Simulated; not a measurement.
Reactions of C2HNO2, SMILES `N#COC=O`.

Isolated molecules relaxed with PBE0-D4/def2-TZVP; ΔE leaves out vibrations. CCSD(T)/CBS is the MP2 limit (def2-TZVPP, def2-QZVPP) plus CCSD(T) − MP2 in def2-TZVPP, frozen cores. This one scheme is used for every species. Each species was taken in one conformer, which may not be the lowest.

```tsv
reaction	CCSD(T)/CBS(def2) (kJ/mol)
`N#COC=O` + NH₃ → `N#CN` + `O=CO`	-77
`N#COC=O` + `OC[SiH2]Cl` → `O=COC[SiH2]Cl` + `N#CO`	?
`N#COC=O` + `OCO` → `N#COCO` + `O=CO`	-36
`N#COC=O` + `OCF` → `O=COCF` + `N#CO`	-26
```

(1) Fill in the missing values. (Estimate.)

Largest T1 diagnostic: 0.017, for `N#COC=O`.

Results:

(1) The calculation gave: `N#COC=O` + `OC[SiH2]Cl` → `O=COC[SiH2]Cl` + `N#CO`: -46.2 kJ/mol.

Wall times of runs on species here: PBE0-D4/def2-TZVP vibrational analysis (9 runs), 7.5 s to 4.7 min each. They ran on 2 to 4 threads of various AMD EPYC and Arm Neoverse processors (where recorded). Some shared hosts; development build.
